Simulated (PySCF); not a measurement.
Vertical excitation energies

Mo(NMe3)(CO)5, C8H9MoNO5 (singlet state).
Bonds: Mo1–N2, Mo1–C15, Mo1–C17, Mo1–C19, Mo1–C21, Mo1–C23, N2–C3, N2–C4, N2–C5, C15–O16, C17–O18, C19–O20, C21–O22, C23–O24. Hydrogens: H6, H7, H8 on C3; H9, H10, H11 on C4; H12, H13, H14 on C5.

Method used: TDDFT CAM-B3LYP/def2-SVPD, vertical, gas phase, core orbitals frozen in the response, def2 core potentials past Kr in PySCF. Geometry: PBE0-D3(BJ)/def2-SVP; no solvent, vibrations or thermal averaging. Spin–orbit coupling is left out.

```tsv
state	E (eV)	E (kJ/mol)	λ (nm)	f	main configurations (H = HOMO, L = LUMO)
S1	3.20	309	386.9	0.015	H→L (80%), H-2→L+1 (9%), H-2→L (9%)
S2	3.22	310	385.5	0.017	H-1→L (87%), H-2→L+2 (11%)
S3	3.28	317	377.8	0.0021	H-2→L (87%)
S4	3.59	346	345.6	0.0000	H→L+2 (50%), H-1→L+1 (48%)
S5	3.67	354	338.3	0.0000	H→L+1 (48%), H-1→L+2 (46%)
S6	3.90	376	318.3	0.0000	H-1→L+1 (49%), H→L+2 (48%)
S7	3.93	379	315.5	0.0086	H-1→L+2 (50%), H→L+1 (48%)
S8	4.16	401	298.3	0.0013	H→L+3 (64%), H-2→L+2 (33%)
S9	4.16	401	298.1	0.0015	H-1→L+3 (64%), H-2→L+1 (33%)
S10	4.39	424	282.2	0.0000	H-2→L+3 (100%)
```

Triplets (Tamm–Dancoff): T1 2.74 eV, H→L (94%); T2 2.75 eV, H-1→L (94%); T3 3.13 eV, H-2→L (94%); T4 3.49 eV, H→L+2 (48%), H-1→L+1 (48%).

The lowest singlet comes at 387 nm (309 kJ/mol) in the visible; it is weak; its leading configuration is HOMO→LUMO (80%). The most intense listed level is S2 at 3.22 eV (385 nm, f = 0.017), 0.01 eV above S1. S8/S9 lie within about 0.01 eV of each other. For S1 the Löwdin share of molybdenum is 54% in HOMO and at most 11% in LUMO; for S2 the Löwdin share of molybdenum is 54% in HOMO-1 and at most 11% in LUMO. Weighted by f, the mean energy of these states is 3.41 eV. Of the 10 states listed, 2 reach f = 0.01 and 4 stay under 0.0005. The listed states span 1.19 eV, and the widest gap between neighbours is 0.31 eV (S3 to S4). 2 computed singlets (S1 to S2) lie in the visible range (380 to 750 nm), the largest f among them at 385 nm, f = 0.017; light of that wavelength is violet, and its complementary colour is yellow-green; a Tamm–Dancoff triplet lies at 452 nm, without intensity as long as spin–orbit coupling is left out. Singlets were solved by full linear response, triplets in the Tamm–Dancoff approximation.

On 2 threads of an AMD EPYC 7R43, shared host with 256 logical CPUs at a one-minute load of 53, this took 3.1 min wall, 6.9 min CPU (with the writing of density and orbital grids) and 4.0 GiB of memory at its peak.
